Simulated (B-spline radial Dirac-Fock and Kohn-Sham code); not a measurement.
## Dipole and non-dipole photoemission parameters of Po 5d3/2

System: neutral polonium in the configuration [Xe] 4f14 5d10 6s2 6p4; threshold 41.47 eV (orbital energy of the model). The computed values come from a B-spline atomic structure program: Dirac-Hartree-Slater photoionisation with a Latter tail; cross sections with all multipoles, angular parameters from the dipole term and its interference with E2.

For linearly polarised light dσ/dΩ = σ/(4π) [1 + β P₂(cos θ) + (δ + γ cos²θ) sin θ cos φ], with θ from the polarisation vector and φ the angle between the beam and the projection of the electron momentum on the plane normal to the polarisation.

| hν (eV) | σ (kb) | β | γ | δ |
| --- | --- | --- | --- | --- |
| 52.1 | 18300 | 0.353 | -0.008 | 0.002 |
| 54.6 | 24100 | 0.284 | -0.007 | 0.002 |
| 60.6 | 20500 | 0.332 | -0.008 | 0.001 |
| 73 | 9570 | 0.651 | -0.016 | 0.000 |
| 80 | 6510 | 0.840 | -0.024 | 0.001 |
| 200 | 94.3 | 1.181 | 0.541 | -0.050 |
| 291 | 56.3 | -0.721 | -0.084 | 0.045 |
| 300 | 56.8 | -0.720 | -0.100 | 0.054 |
| 318 | 57.9 | -0.674 | -0.109 | 0.067 |
| 369 | 60.7 | -0.425 | -0.046 | 0.082 |
| 415 | 61.6 | -0.191 | 0.035 | 0.079 |
| 486 | ? | ? | ? | ? |
| 600 | 54.9 | 0.431 | 0.204 | 0.040 |
| 647 | 52.1 | 0.531 | 0.211 | 0.032 |
| 700 | 48.9 | 0.626 | 0.208 | 0.024 |
| 791 | 43.6 | 0.759 | 0.188 | 0.014 |
| 1000 | 33.3 | 0.966 | 0.116 | 0.002 |
| 1130 | 28.3 | 1.054 | 0.072 | 0.000 |
| 1360 | 21.4 | 1.165 | 0.011 | 0.000 |
| 1400 | 20.5 | 1.180 | 0.003 | 0.000 |
| 2170 | 9.36 | 1.349 | -0.032 | 0.014 |
| 2240 | 8.79 | 1.357 | -0.027 | 0.016 |
| 2450 | 7.32 | 1.377 | -0.007 | 0.020 |
| 2460 | 7.26 | 1.378 | -0.005 | 0.020 |
| 3690 | 2.95 | 1.426 | 0.207 | 0.042 |
| 4000 | 2.43 | 1.428 | 0.272 | 0.047 |
| 4260 | 2.08 | 1.428 | 0.327 | 0.051 |
| 6180 | 0.789 | 1.396 | 0.729 | 0.079 |
| 9251.7 | 0.249 | 1.314 | 1.271 | 0.121 |
| 12000 | 0.113 | 1.239 | 1.650 | 0.160 |

Question: Give the values at 486 eV.

Answer: σ = 60.4 kb, β = 0.104, γ = 0.134, δ = 0.064.
